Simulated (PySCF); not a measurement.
Compound: C6H13B.
Geometry (PBE0-D3(BJ)/def2-SVP, Å), atoms numbered from 1 in this order:
```xyz
20
C6H13B angstrom
C     -2.177    0.688    0.604
C     -1.539   -0.067   -0.300
C     -2.068   -1.406   -0.725
C     -0.242    0.345   -0.930
B      1.097   -0.215   -0.291
C      1.078   -0.894    1.124
C      2.440   -0.054   -1.093
H     -1.795    1.670    0.898
H     -3.102    0.349    1.079
H     -2.968   -1.692   -0.164
H     -2.319   -1.399   -1.800
H     -1.310   -2.195   -0.590
H     -0.104    1.443   -0.858
H     -0.238    0.136   -2.016
H      2.064   -1.166    1.527
H      0.560   -0.235    1.843
H      0.449   -1.802    1.089
H      2.386    0.602   -1.975
H      2.716   -1.065   -1.451
H      3.277    0.262   -0.449
```

The calculation used delta-SCF UKS SCAN, pcX-2 on the ionised atom, pcseg-1 elsewhere, spin-free X2C (PySCF). Every row has its own mixed basis.

```csv
ionised atom,basis functions,E(ground) (Eh),E(ionised) (Eh)
B5,194,-261.23441,-254.05282
C1,194,-261.24119,-250.60508
C2,194,-261.24210,-250.57367
C3,194,-261.23916,-250.56033
C4,194,-261.23918,-250.58558
C6,194,-261.23875,-250.58792
```

Question: What are the 1s binding energies?

Answer: E(ionised) − E(ground), at 27.2114 eV a hartree:

```json
{"atom": "B5", "environment": "three-coordinate boron", "difference (Eh)": "7.18159", "binding energy (eV)": "195.42"}
{"atom": "C1", "environment": "terminal =CH2 carbon", "difference (Eh)": "10.63611", "binding energy (eV)": "289.42"}
{"atom": "C2", "environment": "fully substituted alkene carbon", "difference (Eh)": "10.66843", "binding energy (eV)": "290.30"}
{"atom": "C3", "environment": "allylic carbon", "difference (Eh)": "10.67883", "binding energy (eV)": "290.59"}
{"atom": "C4", "environment": "sp3 carbon bound to boron", "difference (Eh)": "10.65360", "binding energy (eV)": "289.90"}
{"atom": "C6", "environment": "sp3 carbon bound to boron", "difference (Eh)": "10.65083", "binding energy (eV)": "289.82"}
```

Question: How much do the ground-state energies differ, and what would follow from using one of them for all holes?

Answer: They run from -261.2421 Eh (core basis on C2) to -261.2344 Eh (on B5), 0.0077 Eh or 0.21 eV apart, for one and the same state in different bases and grids. Pairing the ion of B5 with the ground state of C2 would put its binding energy 0.21 eV too high.

Only 1s holes are shown. One atom of each set of topologically equivalent atoms was ionised and stands for the set; in this conformer not all members are related by symmetry, and their own values weren't computed. The unrestricted hole states depart most from a pure doublet (⟨S²⟩ = 0.75; over 0.85 named) for C 1s of C2 (0.87), which makes this value less certain. Isolated species at its PBE0-D3(BJ)/def2-SVP geometry (one conformer only).

Timing: the PySCF run behind this (20 atoms in its input) took 2 min on one thread (processor not recorded).
